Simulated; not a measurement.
Two isomers of CH5FOSi2: A = `O=C[SiH2][SiH2]F`, B = `FC1O[SiH2][SiH2]1`.

Gas-phase electronic energies from the program, PBE0-D4/def2-TZVP geometries. CBS: MP2 limit from def2 TZ/QZ plus the TZ coupled-cluster correction, frozen cores. DFT in def2-TZVPP. One conformer a species, not always the lowest.

(1) Which isomer does CCSD(T)/CBS put lower? Give the gap. (Estimate.)

(2) Give E(B) − E(A) in kJ/mol with MP2/def2-TZVPP, r2SCAN-D4, HF/def2-TZVPP, PBE-D4, CCSD/def2-TZVPP, B2PLYP, CCSD(T)/def2-TZVPP. (An estimate is asked.)

Largest T1 diagnostic: 0.015.

Answers

(1) Computed: A, by 85.6 kJ/mol.

(2) Computed: MP2/def2-TZVPP 84.3, r2SCAN-D4 74.4, HF/def2-TZVPP 109.1, PBE-D4 72.3, CCSD/def2-TZVPP 88.6, B2PLYP 91.0, CCSD(T)/def2-TZVPP 86.5. None reverses the order clearly.

In def2-TZVPP, CCSD(T) changes the Hartree–Fock value by −22.6 kJ/mol (the triples alone add −2.1 kJ/mol) and MP2 changes it by −24.8 kJ/mol. From PBE to PBE0 (25 % exact exchange), in def2-TZVPP and without D4, E(B) − E(A) moves by −4.7 kJ/mol.

Wall times of runs on species here (10 atoms): PBE-D4/def2-TZVPP single point (2 runs), 2.3 to 2.4 s each; CCSD(T)/def2-TZVPP single point (2 runs), 2.1 to 2.3 min each. They ran on 4 threads of Arm Neoverse V1 or Arm Neoverse V2. The hosts were shared, so the times are rough. The program was a development build.
